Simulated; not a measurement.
Input (wB97M-V/def2-TZVP):

Input:
```yaml
crystal:
  periodic: [false, false, false]
  atoms:
    - {symbol: Ce, position_ang: [0.00000000, 0.00000000, 0.00000000]}
basis:
  gaussian:
    orbitals: def2-TZVP
hamiltonian:
  xc: {name: wB97M-V}
magnetization: {spin_polarized: true, initial_magnetization: 2}
scf: {lower_state_search: full}
```

End of the output:

```
integrals: 0.06 GiB planned
848 factors; their error is unknown
integrals: 0.09 GiB planned
104 factors; integrals over basis functions are off by at most 9.1e-5 eV
mean field: 0.66 GiB planned
mean field evaluation 1: about -12900.2354 eV, gradient 5.3e1 eV
mean field evaluation 2: about -12814.3515 eV, gradient 2.2e2 eV
mean field evaluation 4: about -12870.0677 eV, gradient 1.2e2 eV
mean field evaluation 8: about -12919.8901 eV, gradient 1.8e1 eV
mean field evaluation 16: about -12922.7857 eV, gradient 3.3e0 eV
mean field evaluation 32: about -12922.8178 eV, gradient 1.1e0 eV
mean field evaluation 64: about -12922.5854 eV, gradient 1.6e0 eV
mean field evaluation 96: about -12922.8221 eV, gradient 2.1e-2 eV
mean field evaluation 128: about -12922.7822 eV, gradient 4.7e-1 eV
mean field evaluation 160: about -12922.8200 eV, gradient 1.9e-1 eV
mean field evaluation 192: about -12922.8219 eV, gradient 4.6e-1 eV
mean field evaluation 224: about -12912.7020 eV, gradient 4.6e1 eV
mean field evaluation 256: about -12916.9138 eV, gradient 3.3e0 eV
mean field evaluation 288: about -12922.3089 eV, gradient 2.4e-1 eV
mean field evaluation 320: about -12922.3207 eV, gradient 1.8e-1 eV
mean field evaluation 352: about -12921.2442 eV, gradient 1.5e1 eV
mean field evaluation 384: about -12922.8230 eV, gradient 1.7e-6 eV
mean field evaluation 416: about -12922.8230 eV, gradient 5.3e-6 eV
mean field evaluation 448: about -12919.3021 eV, gradient 2.5e0 eV
mean field evaluation 480: about -12919.4892 eV, gradient 1.6e0 eV
mean field evaluation 512: about -12922.5370 eV, gradient 8.7e-2 eV
mean field evaluation 544: about -12919.1872 eV, gradient 1.3e1 eV
mean field evaluation 576: about -12920.1432 eV, gradient 2.8e-1 eV
mean field evaluation 608: about -12922.6154 eV, gradient 4.4e-2 eV
mean field evaluation 640: about -12922.8219 eV, gradient 4.7e-1 eV
mean field evaluation 672: about -12922.7901 eV, gradient 2.5e0 eV
mean field -12922.82296912 eV, -474.9049847112 hartree, gradient 2.8e-6 eV, S^2 2.003553; 28 other end points of the search recorded, 0 dependent functions left out
reference -12922.82299838 eV, -474.9049857864 hartree; 16, 14 occupied and 77, 79 virtual orbitals, 848 factors
Total energy: -12922.82299838 eV, -474.9049857864 hartree
```
